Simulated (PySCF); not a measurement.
C7H14Ge.
SMILES with atom numbers: `[CH2:1]1[CH2:2][CH:3]([CH:4]2[CH2:5][GeH2:6][CH2:7]2)[CH2:8]1`

Cartesian coordinates in Å at the PBE0-D3(BJ)/def2-SVP level; atoms count from 1:
```
atom  x, y, z in Å
C1     2.545   -0.074    0.156
C2     1.565   -0.275    1.332
C3     0.434    0.388    0.508
C4    -0.766   -0.487    0.202
C5    -1.655   -0.855    1.419
Ge6   -3.207   -0.877    0.198
C7    -1.807    0.120   -0.776
C8     1.427    0.612   -0.659
H9     3.411    0.566    0.381
H10    2.926   -1.006   -0.287
H11    1.369   -1.326    1.599
H12    1.836    0.260    2.254
H13    0.072    1.330    0.953
H14   -0.396   -1.431   -0.243
H15   -1.744   -0.005    2.115
H16   -1.362   -1.746    1.991
H17   -3.546   -2.259   -0.393
H18   -4.506   -0.155    0.609
H19   -1.627   -0.044   -1.847
H20   -1.931    1.202   -0.601
H21    1.616    1.668   -0.904
H22    1.148    0.097   -1.591
```

Probes without a nucleus sit at each ring's centroid and 1 Å off its mean plane on both sides; NICS is minus the shielding there, NICSzz its component along the normal. Level: GIAO KT3/pcSseg-1 (PySCF, non-relativistic, gas phase) on the PBE0-D3(BJ)/def2-SVP geometry, one conformer. Spin–orbit coupling is left out although an atom past zinc is present.

Ring bond lengths (Å): C1–C2 1.544, C2–C3 1.549, C3–C8 1.549, C8–C1 1.544; C4–C5 1.552, C5–Ge6 1.975, Ge6–C7 1.975, C7–C4 1.552.

Give the NICS values of each ring in ppm.

| ring | type | NICS(0) | NICS(1), two faces | NICS(1)zz, two faces | rms pucker (Å) | centre to ring atoms, mean (Å) |
| --- | --- | --- | --- | --- | --- | --- |
| C1–C2–C3–C8 | 4-membered carbocycle; formal bonds all single | 2.3 | 0.7 / 0.7 | 6.5 / 4.5 | 0.01 | 1.09 |
| C4–C5–Ge6–C7 | 4-membered ring with Ge; formal bonds all single | -1.6 | -1.2 / -1.8 | 5.2 / 5.5 | 0.15 | 1.23 |

What can be read from them?

- C1–C2–C3–C8: mean NICS(1)zz 5.5 ppm, deshielded. C1, C2, C3, C8 have four or more neighbours, so the value isn't read as a sign of a π ring current.
- C4–C5–Ge6–C7: mean NICS(1)zz 5.4 ppm, deshielded. C4, C5, Ge6, C7 have four or more neighbours; no verdict on aromaticity is drawn.

What field does 9.4 T along the ring normal induce along that normal at the first NICS(1) probe listed for ring C4–C5–Ge6–C7, 1 Å off the ring?

NICSzz × B0 = 5.2 ppm × 9.4 T = 49 μT, along the applied field.

How do the values depend on the level or the medium?

```tsv
level	NICS(0), C1–C2–C3–C8	mean NICS(1)zz, C1–C2–C3–C8	NICS(0), C4–C5–Ge6–C7	mean NICS(1)zz, C4–C5–Ge6–C7
KT3/pcSseg-1, gas	2.3	5.5	-1.6	5.4
PBE0/pcSseg-1, gas	1.8	5.2	-2.0	5.3
PBE0/pcSseg-1, IEF-PCM benzene	1.8	5.2	-2.0	5.3
PBE0/pcSseg-1, IEF-PCM dimethylsulfoxide	1.7	5.3	-2.0	5.3
```

The geometry is the same throughout; the continuum's cavity takes Bondi-type radii × 1.2.

Wall-clock times with 22 atoms in the input: PBE0/pcSseg-1 NMR shielding (3 runs), 2 to 2.1 min each; KT3/pcSseg-1 NMR shielding, 2.7 min. They ran on one thread of Intel Xeon at 2.5 GHz. This isn't a like-for-like benchmark. The hosts were shared with other jobs, which can slow a run.
